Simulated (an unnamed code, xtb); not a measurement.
## Isomers of CH6FSi2 in order of energy

8 gas-phase structures of CH6FSi2, found in a search over its isomers (lower ones may exist). Each was relaxed with GFN2-xTB; where two conformers were screened, the lower at r2SCAN-D4/def2-SVP is listed:

A. `F[SiH2][CH][SiH3]`, a doublet
B. `[CH2][SiH2][SiH2]F`, a doublet
C. `C[SiH][SiH2]F`, a doublet
D. `C[Si@H](F)[SiH2]`, a doublet
E. `F[SiH]C[SiH3]`, a doublet
F. `C[SiH2][SiH]F`, a doublet
G. `C[Si](F)[SiH3]`, a doublet
H. `[CH2][Si@H](F)[SiH3]`, a doublet

Problem. Make a reasoned guess at their ranking by r2SCAN-D4/def2-SVP single-point energy.

Solution. Calculated order at r2SCAN-D4/def2-SVP: D (0.0), G (15.0), E (18.6), C (21.3), F (28.5), A (50.0), H (63.7), B (77.4) kJ/mol. Less than 1 kcal/mol parts G and E; E and C, so the order within those pairs means little.

Energies above the lowest of each column, in kJ/mol; the last columns are at PBE0-D3(BJ)/pcseg-1 geometries and were run for some of them only (a dash: not run or not comparable):

```json
{"structure": "D", "GFN2-xTB": "11.2", "HF/STO-3G": "17.5", "r2SCAN-D4/def2-SVP": "0.0", "PBE0-D3(BJ)/pcseg-1": "0.0", "CCSD(T)/def2-SVP + ΔMP2/def2-TZVPP": "0.0"}
{"structure": "G", "GFN2-xTB": "9.4", "HF/STO-3G": "0.0", "r2SCAN-D4/def2-SVP": "15.0", "PBE0-D3(BJ)/pcseg-1": "12.3", "CCSD(T)/def2-SVP + ΔMP2/def2-TZVPP": "15.6"}
{"structure": "E", "GFN2-xTB": "21.8", "HF/STO-3G": "21.6", "r2SCAN-D4/def2-SVP": "18.6", "PBE0-D3(BJ)/pcseg-1": "30.9", "CCSD(T)/def2-SVP + ΔMP2/def2-TZVPP": "–"}
{"structure": "C", "GFN2-xTB": "0.0", "HF/STO-3G": "24.0", "r2SCAN-D4/def2-SVP": "21.3", "PBE0-D3(BJ)/pcseg-1": "–", "CCSD(T)/def2-SVP + ΔMP2/def2-TZVPP": "–"}
{"structure": "F", "GFN2-xTB": "7.3", "HF/STO-3G": "17.4", "r2SCAN-D4/def2-SVP": "28.5", "PBE0-D3(BJ)/pcseg-1": "–", "CCSD(T)/def2-SVP + ΔMP2/def2-TZVPP": "–"}
{"structure": "A", "GFN2-xTB": "41.8", "HF/STO-3G": "24.3", "r2SCAN-D4/def2-SVP": "50.0", "PBE0-D3(BJ)/pcseg-1": "–", "CCSD(T)/def2-SVP + ΔMP2/def2-TZVPP": "–"}
{"structure": "H", "GFN2-xTB": "84.8", "HF/STO-3G": "27.0", "r2SCAN-D4/def2-SVP": "63.7", "PBE0-D3(BJ)/pcseg-1": "–", "CCSD(T)/def2-SVP + ΔMP2/def2-TZVPP": "–"}
{"structure": "B", "GFN2-xTB": "80.4", "HF/STO-3G": "36.5", "r2SCAN-D4/def2-SVP": "77.4", "PBE0-D3(BJ)/pcseg-1": "–", "CCSD(T)/def2-SVP + ΔMP2/def2-TZVPP": "–"}
```

CCSD(T)/def2-SVP + ΔMP2/def2-TZVPP puts D lowest of those it was run on; GFN2-xTB picks C, HF/STO-3G picks G. Some further structures that were screened fall inside this span and aren't listed. Flexible structures stand in one conformer each, not always the lowest. Frequencies (PBE0-D3(BJ)/pcseg-1) were run for D, G alone. Open shells are spin-unrestricted. ΔMP2 is the change of the MP2 energy from the smaller to the larger basis.

Over these structures GFN2-xTB departs from r2SCAN-D4/def2-SVP by 11.8 kJ/mol on average once a common shift is removed. The r2SCAN-D4/def2-SVP energy: about 2.9 s on a shared host (unnamed code, xtb 6.7.1).

Hardware for the timed runs behind this: 2 threads of Arm Neoverse V1. The machines were shared with other jobs. The unnamed code was a development build.
